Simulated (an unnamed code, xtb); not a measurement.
One start, two levels: H8O3Si3 (intended: SMILES O[SiH](O)[Si@H](O)[SiH3]), bond Si6-H12 stretched by 0.5 A.

```xyz
14

O      1.8303    -0.4312     1.5509
Si     0.5841    -1.2298     0.6817
O     -0.2330    -2.3229     1.7224
Si    -0.8643     0.2787    -0.1031
O     -2.1086    -0.5182    -0.9755
Si     0.2144     1.6830    -1.4613
H      2.3098     0.1016     0.8677
H      1.1685    -1.9718    -0.4454
H     -0.5856    -1.7567     2.4545
H     -1.4480     1.0296     1.0183
H     -2.5862    -1.0554    -0.2945
H      1.6469     2.5878    -0.4555
H      0.8017     0.9245    -2.5755
H     -0.7300     2.6808    -1.9849
```
Charge 0, spin multiplicity 1.

With GFN2-xTB as run in xtb the first stationary point (very flat minimum (lowest mode 11 cm⁻¹; its symmetry is not resolved)) lies 1.74 eV below the start; the intended bonds are there; point group C1.

Q: What does B3LYP (VWN5)/def2-TZVP, restricted (unnamed code) give from the same start?

A: The same connectivity: the first stationary point (minimum) lies 1.65 eV below the start; the intended bonds are there; point group C1.
Bonds (Å): O1–Si2 1.656, O1–H7 0.960, Si2–O3 1.650, Si2–Si4 2.373, Si2–H8 1.482, O3–H9 0.962, Si4–O5 1.668, Si4–Si6 2.354, Si4–H10 1.496, O5–H11 0.961, Si6–H12 1.489, Si6–H13 1.484, Si6–H14 1.483; angles (°): Si2–O1–H7 119.8, O1–Si2–O3 107.3, O1–Si2–Si4 110.4, O1–Si2–H8 111.7, O3–Si2–Si4 111.4, O3–Si2–H8 103.8, Si4–Si2–H8 112.0, Si2–O3–H9 117.8, Si2–Si4–O5 112.0, Si2–Si4–Si6 113.0, Si2–Si4–H10 107.0, O5–Si4–Si6 106.6, O5–Si4–H10 110.8, Si6–Si4–H10 107.5 (the first ones only).  Bonds are judged by distance (1.2 times the sum of covalent radii, 1.32 for bridging hydrogen, 1.5 where pieces are held stiffly; atoms across a flat four-ring of two O, N, S or halogen bridges, and doubly bridged s-block atoms, are not joined).
